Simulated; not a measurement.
Trend from V4+ to Db4+: ionisation energy by Delta-SCF between NIST ground configurations, and size. Method: Dirac Kohn-Sham, PBEsol, spin-unpolarised, spherical densities, finite nucleus; open shells fill j = l - 1/2 first; Fermi nuclear charge, rms radius of each element as measured or else 0.836 A^(1/3) + 0.57 fm; computed with a radial shooting solver on a logarithmic mesh with Libxc functionals.

\begin{tabular}{lrrrrrr}
species & configuration & IE (eV) & NIST (eV) & kind & outermost & <r> outermost (bohr) \\ \hline
V4+ & [Ar] 3d1 & 65.245 & 65.282 & exp. & 3d3/2 & 1.08 \\
Nb4+ & [Kr] 4d1 & 50.405 & 50.573 & exp. & 4d3/2 & 1.60 \\
Ta4+ & [Xe] 4f14 5d1 & 48.073 & 48.27 & semi-emp. & 5d3/2 & 1.71 \\
Db4+ & [Rn] 5f14 6d1 & 44.836 & 43 & theory & 6d3/2 & 1.90 \\
\end{tabular}

Reference values: NIST Atomic Spectra Database (exp. = measured, semi-emp. = semi-empirical, theory = theoretical value adopted there). Spin polarisation and multiplet splitting are left out, so open shells lie too high by an amount that depends on their filling.

Beside tabulated values, note that spin-unpolarised runs miss the spin-polarisation part of the exchange energy of open shells.

Run times: 8 timed runs behind this took 0.05 to 0.21 s of wall time each (median 0.12 s), on one thread (processor not recorded).
